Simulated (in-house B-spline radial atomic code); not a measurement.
Configurations of neutral plutonium, with energies counted from [Rn] (5f5/2)6 7s2. Level of theory: Dirac-Hartree-Fock, average of each configuration as written, Fermi nucleus of rms radius 5.8948 fm; calculated with a B-spline radial code for spherical atoms. Energies include first-order Breit, QED and recoil terms.

Occupations are held fixed; configurations that lie above the ionisation limit could autoionise.

| configuration | E - E(ref) (eV) | highest orbital | its <r> (bohr) |
| --- | --- | --- | --- |
| [Rn] (5f5/2)6 7s1 (10d3/2)1 | 4.5724 | 10d3/2 | 57.62 |
| [Rn] (5f5/2)1 (5f7/2)5 7s2 | 6.6251 | 7s1/2 | 4.459 |
| [Rn] (5f5/2)5 (5f7/2)1 (5g7/2)1 7s1 | 6.6966 | 5g7/2 | 27.5 |
| [Rn] (5f7/2)5 (6g9/2)1 7s2 | 10.399 | 6g9/2 | 43.99 |
| [Xe] 4f14 5d10 (5f5/2)3 (5f7/2)3 6s2 (6p1/2)1 (6p3/2)4 7s2 (7p3/2)1 | 36.058 | 7p3/2 | 5.874 |

Q: Order these further configurations by energy, lowest first.
A. [Rn] (5f7/2)6 7s2
B. [Xe] 4f14 (5d3/2)4 (5d5/2)5 (5f5/2)6 6s2 6p6 7s2 (7f5/2)1
C. [Xe] 4f14 5d10 (5f5/2)1 (5f7/2)5 6s2 (6p1/2)2 (6p3/2)3 7s2 10s1
D. [Xe] 4f14 (5d3/2)4 (5d5/2)5 (5f5/2)1 (5f7/2)5 6s2 6p6 (6g7/2)1 7s2
E. [Rn] (5f5/2)2 (5f7/2)4 7s2

A: E (6.3063 eV), A (6.4344 eV), C (29.889 eV), B (106.95 eV), D (118.76 eV).

Q: How far above the reference does [Xe] 4f14 (5d3/2)4 (5d5/2)5 (5f5/2)2 (5f7/2)4 6s2 6p6 7s2 9s1 lie?

A: 116.87 eV; its least bound orbital is 9s1/2 with <r> = 19.91 bohr.

Time and hardware: 12 timed runs behind this needed 2.3 to 14 s of wall time each (median 8.3 s), on one thread (processor not recorded).
